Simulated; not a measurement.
Reading a saddle point

A first-order saddle point of CH₇InN₂, closed shell, PBE0-D4/def2-TZVP, with one imaginary mode of 1437i cm⁻¹:

| atom | x (Å) | y (Å) | z (Å) |
| --- | --- | --- | --- |
| In1 | -0.4815 | -0.2984 | -0.1518 |
| N2 | 1.5273 | -0.1629 | 0.8719 |
| N3 | -0.0501 | -2.0056 | 0.6717 |
| H4 | 1.0448 | -1.3353 | 1.0224 |
| C5 | -1.2787 | 1.3792 | -1.1623 |
| H6 | 1.6538 | 0.3716 | 1.7223 |
| H7 | 2.3890 | -0.1077 | 0.3436 |
| H8 | -0.5756 | -2.8680 | 0.6924 |
| H9 | -0.6338 | 1.6307 | -2.0047 |
| H10 | -2.2829 | 1.1693 | -1.5277 |
| H11 | -1.3121 | 2.2269 | -0.4777 |

Computed with an electronic-structure code (basis: def2-TZVPP and def2-QZVPP); correlated methods freeze the cores. Filled d shells of the heavier atoms are correlated. Core potentials replace the inner electrons of the atoms past krypton. The def2 sets are not built for correlating such inner shells, so the correlated values are less sure here. Extrapolation: Hartree–Fock as exp(−7.88 √X), correlation as X^−2.97.

Question: Which contacts change along the imaginary mode, and what lies on either side? (Judge from chemistry; the calculation decides.)

Answer: The calculation gives: The step is CH₇InN₂ ([CH3][In]([NH2])[NH2]) → CH₄InN ([CH3][In][NH]) + NH₃ (still joined by a long In–N bond), with the molecules in contact on both sides. Shortening one way: N2–H4; lengthening the same way: In1–N2, N3–H4.
```tsv
pair	one side (Å)	saddle (Å)	other side (Å)
N2–H4	3.45	1.28	1.03
In1–N2	2.03	2.26	2.44
N3–H4	1.01	1.33	2.12
```

Question: Which side is lower, and how far does the saddle lie above each? (To be estimated.)

Answer: Computed: The side with In1–N2, N3–H4 short is lower by 1.370 eV; the saddle lies 1.868 eV above it and 0.497 eV above the other (CCSD(T) at an estimated basis limit (MP2 extrapolated from triple and quadruple zeta, plus CCSD(T) − MP2 in triple zeta); electronic energies).

The T1 diagnostic stays at or below 0.022. The restricted Hartree–Fock reference is unstable towards an unrestricted one at one or more of these structures.

Labels in which every atom is bracketed show which atoms are joined, not bond orders.

For scale, one of the runs: CCSD(T)/def2-TZVPP, 241 basis functions, launched by `dft run in.yaml --threads 8 --pin off --events-out ev --progress --plain --max-ram 19148MiB`. Time: 64 s of wall clock on 8 CPU threads of an Intel Xeon Platinum 8259CL; the host was shared. Peak host memory: 5.3 GiB.
